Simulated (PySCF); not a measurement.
Intended: F₄Sb (SMILES [F][Sb+]([F])([F])[F]), charge +1, singlet, at a GFN2-xTB geometry (all electrons, no relativity), M06/STO-3G in PySCF.

PySCF was given this input:
```python
from pyscf import gto, scf, dft

mol = gto.Mole()
mol.atom = '''
    Sb    0.00000000    0.00000000    0.00000000
    F     1.78716823   -0.30357238   -0.62788667
    F    -0.08155754    0.81022628    1.73702329
    F    -0.73508024    1.12801739   -1.36660234
    F    -0.97053045   -1.63467128    0.25746573
'''
mol.basis = 'sto-3g'
mol.charge = 1
mol.verbose = 4
mol.build()

mf = dft.RKS(mol)
mf.xc = 'm60'
mf.kernel()
```

It wrote (shortened):

```
[INPUT] Symbol           X                Y                Z      unit          X                Y                Z       unit  Magmom
[INPUT]  1 Sb     0.000000000000   0.000000000000   0.000000000000 AA    0.000000000000   0.000000000000   0.000000000000 Bohr   0.0
[INPUT]  2 F      1.787168230000  -0.303572380000  -0.627886670000 AA    3.377258493224  -0.573668657182  -1.186533843565 Bohr   0.0
[INPUT]  3 F     -0.081557540000   0.810226280000   1.737023290000 AA   -0.154121413993   1.531105768125   3.282498290091 Bohr   0.0
[INPUT]  4 F     -0.735080240000   1.128017390000  -1.366602340000 AA   -1.389100333180   2.131643930847  -2.582504143790 Bohr   0.0
[INPUT]  5 F     -0.970530450000  -1.634671280000   0.257465730000 AA   -1.834036746051  -3.089081022892   0.486539716161 Bohr   0.0

nuclear repulsion = 588.657038229347
number of shells = 23
number of NR pGTOs = 141
number of NR cGTOs = 47
basis = sto-3g
ecp = {}

******** <class 'pyscf.dft.rks.RKS'> ********
method = RKS
initial guess = minao
damping factor = 0
level_shift factor = 0
DIIS = <class 'pyscf.scf.diis.CDIIS'>
diis_start_cycle = 1
diis_space = 8
diis_damp = 0
SCF conv_tol = 1e-09
SCF conv_tol_grad = None
SCF max_cycles = 50
direct_scf = True
direct_scf_tol = 1e-13
XC library pyscf.dft.libxc version 7.1.2
    S. Lehtola, C. Steigemann, M. J. T. Oliveira, and M. A. L. Marques,  SoftwareX 7, 1–5 (2018)
XC functionals = m60
Traceback (most recent call last):
  File "input.py", line 18, in <module>
  File "<string>", line 2, in kernel
  File "site-packages/pyscf/scf/hf.py", line 2089, in scf
  File "site-packages/pyscf/dft/rks.py", line 556, in dump_flags
  File "site-packages/pyscf/dft/rks.py", line 367, in dump_flags
  File "site-packages/pyscf/dft/libxc.py", line 301, in xc_reference
  File "site-packages/pyscf/dft/libxc.py", line 1435, in _get_xc
  File "site-packages/pyscf/dft/libxc.py", line 1426, in _get_system_xc
  File "site-packages/pyscf/dft/libxc.py", line 1279, in __init__
  File "site-packages/pyscf/dft/libxc.py", line 686, in parse_xc
  File "site-packages/pyscf/dft/libxc.py", line 637, in parse_token
KeyError: "LibXCFunctional: name 'M60' not found."
```

Task: What went wrong, and how is it mended?

Result: The functional is misspelt as m60. The program stops before any SCF cycle: `KeyError: "LibXCFunctional: name 'M60' not found."`. Mend: type m06.
```diff
 mf = dft.RKS(mol)
-mf.xc = 'm60'
+mf.xc = 'm06'
 mf.kernel()
```
The mended run converges to -6646.42274 Eh.
